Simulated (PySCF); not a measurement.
Stepwise substitution at one centre (Si Br-C2H5). All species are isolated molecules in the gas phase. One relaxed conformer stands for each flexible species; it need not be the lowest. Strings in code marks are SMILES.

Method: PBE-D3(BJ)/def2-TZVP // B3LYP-D3(BJ)/def2-SVP in PySCF. All candidates: neutral, multiplicity 1. Excitations are Tamm–Dancoff values on a coarser integration grid. The basis has no diffuse functions, so Rydberg states are missing or too high.

```
Item                   Result
-------------------  --------
S1 excitation (TDA)   5.96 eV
LUMO                 -0.95 eV
HOMO                 -6.76 eV
```

Q: Name which member has these values.
A) `CC[Si](Br)(CC)CC`
B) `CC[Si](Br)(Br)Br` (C–C–Si–Br torsion 60°)
C) `CC[Si](Br)(Br)CC` (C–C–Si–Br torsion 64°, Br–Si–C–C torsion -178°)
D) `Br[Si](Br)(Br)Br`

A: C, `CC[Si](Br)(Br)CC` (C–C–Si–Br torsion 64°, Br–Si–C–C torsion -178°). The others give `CC[Si](Br)(CC)CC`: 6.36 eV, -0.17 eV, -6.45 eV; `CC[Si](Br)(Br)Br` (C–C–Si–Br torsion 60°): 5.36 eV, -1.89 eV, -7.10 eV; `Br[Si](Br)(Br)Br`: 4.77 eV, -2.78 eV, -7.42 eV…
